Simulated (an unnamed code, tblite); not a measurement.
Cost and result up the ladder for Ru(C5H4Me)(CO)2(SH) (C₈H₈O₂RuS) (20 atoms). Charge 0, multiplicity 1. Geometry: PBE-D4/def2-SVP.

Cartesian coordinates in Å:
```
Ru -0.9480 0.1010 0.1702
C 1.3308 -0.1378 -0.2849
C 2.4331 -0.1698 0.7258
C 0.6048 -1.2757 -0.7863
C -0.3316 -0.8102 -1.7811
C -0.2010 0.6134 -1.8808
C 0.8256 1.0277 -0.9513
H 2.5316 0.8017 1.2449
H 3.3971 -0.3926 0.2218
H 2.2580 -0.9518 1.4894
H 0.7606 -2.3161 -0.4775
H -1.0093 -1.4383 -2.3722
H -0.7544 1.2670 -2.5657
H 1.1746 2.0543 -0.7878
C -2.3632 -1.0387 0.5400
O -3.2393 -1.7776 0.7449
C -2.0056 1.5951 0.4806
O -2.6476 2.5517 0.6472
S -0.3060 0.0643 2.5035
H -1.5103 0.2325 3.1193
```

The unnamed code on 2 threads of AMD EPYC 7R13 on a shared host and a share (18 GiB) of an NVIDIA H100 80GB HBM3; xTB runs through tblite. Times are rough, summed over both states, and most runs start from the orbitals of an earlier one. PBE0-D4/def2-TZVP serves as the yardstick here, not as an exact answer. The other state is a doublet.

In the def2 sets Ru takes a core potential; there is no spin–orbit coupling. The xTB rows come from tblite. LC-ωPBE has ω = 0.4 bohr⁻¹. Single mean-field runs in def2-TZVP are fitted with def2-universal-jkfit.

Raw xTB energies of ions are shifted by several eV.

| level | functions | wall time |
| --- | --- | --- |
| GFN2-xTB | 66 | – |
| GFN1-xTB | 74 | – |
| r2SCAN-D4/def2-TZVP | 435 | 12 s |
| BLYP-D4/def2-TZVP | 435 | 14 s |
| PBE-D4/def2-TZVP (with forces) | 435 | 14 s |
| LC-ωPBE/def2-TZVP (with forces) | 435 | 14 s |
| BHLYP-D4/def2-TZVP | 435 | 15 s |
| PBE0-D4/def2-TZVP | 435 | 16 s |

Problem. Estimate what each level gives for the vertical IE (eV).

Solution. 
```tsv
level	vertical IE (eV)	difference from PBE0-D4/def2-TZVP (eV)
GFN2-xTB	12.42	5.04
GFN1-xTB	13.35	5.97
r2SCAN-D4/def2-TZVP	7.28	-0.10
BLYP-D4/def2-TZVP	7.14	-0.24
PBE-D4/def2-TZVP (with forces)	7.24	-0.14
LC-ωPBE/def2-TZVP (with forces)	7.55	0.17
BHLYP-D4/def2-TZVP	7.39	0.01
PBE0-D4/def2-TZVP	7.38	0.00
```
